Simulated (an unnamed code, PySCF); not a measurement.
Al(F)2(OH)(NH3) (AlF2H4NO), SMILES N.[OH][Al]([F])[F] (of its parts, which are bonded in the computed structure), neutral, multiplicity 1. Atoms are numbered in the order given.

```xyz
9

Al    -0.2025     0.1042     0.1140
F     -0.3811     1.7226    -0.2889
F      0.6138    -0.1532     1.5566
O     -1.4073    -1.0136    -0.3726
H     -2.2826    -1.0981     0.0100
N      1.1723    -0.4781    -1.2182
H      0.7629    -1.2365    -1.7699
H      2.0203    -0.8273    -0.7668
H      1.4363     0.2782    -1.8531
```
Charge 0, spin multiplicity 1.

Geometry optimised at r2SCAN-D4/def2-SVP. The values are those of a single conformer.

Two levels are set side by side: PBE-D3(BJ)/def2-SVP (unnamed code) and r2SCAN-D4/def2-SVP (unnamed code). Each level has its own optimised geometry; the coordinates shown are those of the second. Frequencies come from the Hessian of PySCF at each geometry. Differences are taken from unrounded values.

```tsv
quantity	r2SCAN-D4
mean bond length (Å)	1.387
bond Al1–F2 (Å)	1.677
bond Al1–F3 (Å)	1.677
bond Al1–O4 (Å)	1.714
bond Al1–N6 (Å)	2.001
bond O4–H5 (Å)	0.959
bond N6–H7 (Å)	1.023
bond N6–H8 (Å)	1.022
bond N6–H9 (Å)	1.022
highest harmonic wavenumber (cm⁻¹)	3961
mean harmonic wavenumber (cm⁻¹)	1205
zero-point energy (kcal/mol)	36.17
```

### Question
What does PBE-D3(BJ) give, and how far is it from r2SCAN-D4? (The exact figures need the calculation; the answer reports its results.)

### Answer

```csv
quantity,PBE-D3(BJ),PBE-D3(BJ) minus r2SCAN-D4
mean bond length (Å),1.398,0.011
bond Al1–F2 (Å),1.690,0.013
bond Al1–F3 (Å),1.690,0.013
bond Al1–O4 (Å),1.730,0.016
bond Al1–N6 (Å),2.015,0.014
bond O4–H5 (Å),0.968,0.009
bond N6–H7 (Å),1.031,0.007
bond N6–H8 (Å),1.029,0.007
bond N6–H9 (Å),1.029,0.007
highest harmonic wavenumber (cm⁻¹),3834,-128
mean harmonic wavenumber (cm⁻¹),1174,-31
zero-point energy (kcal/mol),35.24,-0.93
```
